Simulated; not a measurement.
Reactions of `C#[C][Sn]([F])([F])[F]`.

Isolated molecules relaxed with PBE0-D4/def2-TZVP; ΔE leaves out vibrations. CCSD(T)/CBS is the MP2 limit (def2-TZVPP, def2-QZVPP) plus CCSD(T) − MP2 in def2-TZVPP, frozen cores. This one scheme is used for every species. DFT in def2-TZVPP. def2 core potentials past Kr. For Br, Ge, I, Sn outer-core shells are correlated without core-valence functions, which leaves a few kJ/mol of doubt a bond. Scalar relativity is left out up to krypton. Each species was taken in one conformer, which may not be the lowest.

```json
{"reaction": "`C#[C][Sn]([F])([F])[F]` + CH₃OH → `C[O][Sn]([F])([F])[F]` + `C#C`", "r2SCAN-D4 (kJ/mol)": "-5", "HF/CBS(def2) (kJ/mol)": "3", "ωB97M-V (kJ/mol)": "1", "B2PLYP (kJ/mol)": "-2"}
{"reaction": "`C#[C][Sn]([F])([F])[F]` + `NC(=O)S` → `[NH2][Sn]([F])([F])[F]` + `C#CC(=O)S`", "r2SCAN-D4 (kJ/mol)": "30", "HF/CBS(def2) (kJ/mol)": "55", "ωB97M-V (kJ/mol)": "39", "B2PLYP (kJ/mol)": "31"}
{"reaction": "`C#[C][Sn]([F])([F])[F]` + HBr → `[F][Sn]([F])([F])[Br]` + `C#C`", "r2SCAN-D4 (kJ/mol)": "-83", "HF/CBS(def2) (kJ/mol)": "-83", "ωB97M-V (kJ/mol)": "-77", "B2PLYP (kJ/mol)": "-76"}
{"reaction": "`C#[C][Sn]([F])([F])[F]` + `CNC` → `C[N](C)[Sn]([F])([F])[F]` + `C#C`", "r2SCAN-D4 (kJ/mol)": "5", "HF/CBS(def2) (kJ/mol)": "22", "ωB97M-V (kJ/mol)": "8", "B2PLYP (kJ/mol)": "9"}
{"reaction": "`C#[C][Sn]([F])([F])[F]` + `CO[SiH2]S[SiH3]` → `C[O][Sn]([F])([F])[F]` + `C#C[SiH2]S[SiH3]`", "r2SCAN-D4 (kJ/mol)": "56", "HF/CBS(def2) (kJ/mol)": "74", "ωB97M-V (kJ/mol)": "66", "B2PLYP (kJ/mol)": "62"}
{"reaction": "`C#[C][Sn]([F])([F])[F]` + `[F][GeH2][I]` → `[F][Sn]([F])([F])[I]` + `C#[C][GeH2][F]`", "r2SCAN-D4 (kJ/mol)": "-29", "HF/CBS(def2) (kJ/mol)": "-24", "ωB97M-V (kJ/mol)": "-24", "B2PLYP (kJ/mol)": "-26"}
{"reaction": "`C#[C][Sn]([F])([F])[F]` + `C=C[Si](F)(F)F` → `C=[CH][Sn]([F])([F])[F]` + `C#C[Si](F)(F)F`", "r2SCAN-D4 (kJ/mol)": "-23", "HF/CBS(def2) (kJ/mol)": "-12", "ωB97M-V (kJ/mol)": "-18", "B2PLYP (kJ/mol)": "-21"}
```

Task: Give the CCSD(T)/CBS values in the same order. (Best estimate.)

Result: the program gave: -1, 33, -76, 3, 62, -28, -19 kJ/mol.

Largest T1 diagnostic: 0.017, for `C#CC(=O)S`.

Wall times of runs on species here (2 to 13 atoms): PBE0-D4/def2-TZVPP single point (19 runs), 0.4 to 10 s each on 2 to 4 threads, plus one NVIDIA H100 GPU for one of the runs; wB97M-V/def2-TZVPP single point (19 runs), 1.1 to 17 s each on 2 to 4 threads, plus one NVIDIA H100 GPU for one of the runs; MP2/def2-QZVPP single point (15 runs), 11 to 33 s each on 2 to 4 threads, plus one NVIDIA H100 GPU for one of the runs; CCSD(T)/def2-TZVPP single point (19 runs), 0.89 s to 6.7 min each on 2 to 4 threads, plus one NVIDIA H100 GPU for 2 of the runs. They ran on various AMD EPYC, Arm Neoverse and Intel Xeon processors (where recorded). Some hosts and some GPUs were shared with other jobs. The program was a development build.
